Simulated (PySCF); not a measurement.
# Electric field gradients of (F2In-mu-F)2

Geometry (Å), atoms numbered from 1 in this order:
```xyz
8

In    1.315    0.660   -0.801
F     1.378    2.586   -0.693
F     2.466   -0.639   -1.642
F     0.723   -0.102    1.074
In   -1.283   -0.682    0.779
F    -2.418    0.619    1.639
F    -1.353   -2.606    0.657
F    -0.689    0.078   -1.096
```

Method: field gradients with picture change at PBE0/pcSseg-1 (x2c-TZVPall-2c with s functions decontracted on In), two-component X2C with spin–orbit coupling (screened-nuclear two-electron part), isolated molecule, Gaussian nuclear model, structure from PBE0-D3(BJ)/def2-SVP; PySCF 2.14 with density-fitted X2C routines.

Quadrupole moments (barn): 115In 0.77.

**Question.** Give Vzz, the asymmetry η and eQq/h.

**Answer.** 
| nucleus | atoms | Vzz (au) | η | eQq/h (MHz) |
| --- | --- | --- | --- | --- |
| 115In | In1/In5 | -2.667 | 0.94 | -482.5 |

**Question.** What do the heavy atoms' gradients become without picture change?

**Answer.** 
```csv
atoms,with picture change,without
In1/In5,-2.667,-2.997
```

Vzz in au. Without picture change the untransformed operator acts on decoupled orbitals, whose amplitude near the nucleus is too large.

Run time: the PySCF run behind this (8 atoms in its input) needed 8 min of wall time on one thread of Arm Neoverse V2, with a peak memory of 2 GiB. The host was shared, so the time is rough.
